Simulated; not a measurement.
All-electron atom: the palladium ion Pd+ in [Kr] 4d9 (the NIST ground configuration).

Method: scalar-relativistic Kohn-Sham, PBEsol, spin-unpolarised, spherical densities, finite nucleus; Fermi nuclear charge, rms radius 4.5318 fm; computed with a radial shooting solver on a logarithmic mesh with Libxc functionals.

Energy parts (Ry):
part                        energy
total                 -10086.00027
kinetic                10460.51707
electron-nucleus      -24340.97549
Hartree                 4076.62366
exchange-correlation    -282.16551

Orbitals (lengths in bohr, moments of r in powers of bohr; r(max) is where P^2 peaks; r(90%) holds 90 % of the orbital's charge):
orbital  occ.  eigenvalue (Ry)  r(90%)   r(max)   <1/r>
1s          2        -1775.932  0.0572  0.02067   48.21
2s          2        -260.0191   0.214   0.1169   10.94
2p          6        -233.2581   0.196  0.09341   10.58
3s          2        -47.54258   0.559   0.3420   3.824
3p          6        -38.74659   0.571   0.3351   3.644
3d         10        -24.76212   0.567   0.2822   3.418
4s          2         -7.09946    1.38   0.8506   1.457
4p          6         -4.58705    1.54   0.9092   1.304
4d          9         -1.07442    2.36    1.090  0.9301
5s          0         -0.80813    4.27    2.424  0.4438
5p          0         -0.45057    5.69    3.114  0.3333

The highest occupied level is 4d at -14.618 eV. Summed over all electrons, <r^2> = 36.00 bohr^2, which gives a Langevin (diamagnetic) susceptibility term of -28.5 x 10^-6 cm^3/mol. The electron density at the nucleus is 1.358e+05 e/bohr^3 (large components only). For comparison, the ionisation energy in NIST's Atomic Spectra Database is 19.4 eV (semi-empirical). In exact Kohn-Sham theory the highest level is minus the ionisation energy, but local and semilocal functionals leave it too shallow, through self-interaction and a potential that decays too fast; potentials with the right tail come closer.

Beside tabulated values, note that spin-unpolarised runs miss the spin-polarisation part of the exchange energy of open shells.

The calculation behind this took 0.08 s of wall time on one thread (processor not recorded).
